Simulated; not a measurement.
Reactions of `C=C[Si](F)(F)Cl`.

Isolated molecules relaxed with PBE0-D4/def2-TZVP; ΔE leaves out vibrations. CBS: MP2 limit from def2 TZ/QZ plus the TZ coupled-cluster correction, frozen cores. This one scheme is used for every species, atoms too. Functionals use def2-TZVPP. No spin–orbit coupling; open shells (•) take unrestricted orbitals. Spin–orbit coupling would lower the free atoms: a little for C, Cl, F, Si. Elements past krypton have def2 core potentials. Bonds to Br, In are less sure, by a few kJ/mol each and by 10 to 20 or more in all where they break to atoms, as the def2 sets lack core-valence functions. Scalar relativity is left out up to krypton. Each species was taken in one conformer, which may not be the lowest.

```tsv
reaction	HF/CBS(def2) (eV)	ωB97X-V (eV)	CCSD(T)/CBS(def2) (eV)
`C=C[Si](F)(F)Cl` → `F[Si]Cl` + `C=CF`	3.96	3.92	4.00
`C=C[Si](F)(F)Cl` + H₂S → `F[Si](F)(S)Cl` + `C=C`	-0.41	-0.43	-0.44
`C=C[Si](F)(F)Cl` + H–F → `C=C[Si](F)(F)F` + HCl	-0.74	-0.56	-0.54
`C=C[Si](F)(F)Cl` + `O[SiH3]` → `F[Si](F)(Cl)O[SiH3]` + `C=C`	-1.51	-1.21	-1.25
`C=C[Si](F)(F)Cl` + CH₄ → `C=C[Si](C)(F)Cl` + H–F	1.78	1.53	1.49
`C=C[Si](F)(F)Cl` + `C=CCBr` → `F[Si](F)(Cl)Br` + `C=CCC=C`	-0.97	-0.95	-0.96
`C=C[Si](F)(F)Cl` + `[NH2][InH2]` → `C=C[NH][InH2]` + `F[SiH](F)Cl`	0.46	0.46	0.48
`C=C[Si](F)(F)Cl` → 2 C• + Cl• + 2 F• + 3 H• + Si•	29.89	39.65	39.74
```

Largest T1 diagnostic: 0.016, for `[NH2][InH2]`.

Wall times of runs on species here (2 to 13 atoms): PBE0-D4/def2-TZVPP single point (19 runs), 0.15 to 3.7 s each on 2 to 4 threads, plus one NVIDIA H100 GPU for one of the runs; PBE0-D4/def2-TZVP vibrational analysis (18 runs), 1.2 s to 2.7 min each on 2 to 4 threads. They ran on various AMD EPYC, Arm Neoverse and Intel Xeon processors (where recorded). Some hosts and some GPUs were shared with other jobs. The program was a development build.
